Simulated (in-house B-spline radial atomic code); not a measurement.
# Removing one electron from the curium ion Cm²⁸⁺

Closed shell [Xe] 4f14. Computed with an all-electron radial atomic-structure program (B-spline basis): Koopmans values of Dirac-Hartree-Fock plus a diagonal self-energy, in second order or with its direct term screened (direct RPA, with the hole-particle interaction, or full time-dependent Hartree-Fock), linearised in energy; no-pair Dirac-Coulomb Hamiltonian, finite nucleus. Shifts add to the Koopmans value (the ΔSCF shift is orbital relaxation alone); the final value takes TDHF screening with Breit and QED.

Command:
```bash
python run_mb.py task.json out
```
Settings (nuclear radius in fm, box in bohr, cutoff in hartree):
```
basis_form          2
Z                   96
core_configuration  [Xe] 4f14
rms_radius          5.81532
mass_number         247
speed_of_light      137.036
box_radius          3.743
lmax                7
intervals           57
virtual_cutoff      36864.0
```

Cost of the run: 2.6 min on 1 thread of Arm Neoverse N1, with other jobs on the host.

Energies in eV:

```json
{"subshell": "5p3/2", "Koopmans": "904.81", "ΔSCF shift": "-0.591", "second order": "?", "direct RPA": "?", "hole-particle": "?", "TDHF": "?", "Breit + QED": "?", "final": "?"}
```

(1) What does the self-energy do to 5p3/2?

Results:

(1) It shifts the removal energy by 1.460 eV in second order, 1.217 with direct RPA, 1.264 with the hole-particle term and 1.312 with TDHF screening (quasi-particle weight 0.993); Breit and QED add -0.917 eV. The final value is 905.20 eV, against 910 ± 50 eV (NIST, tabulated theory).
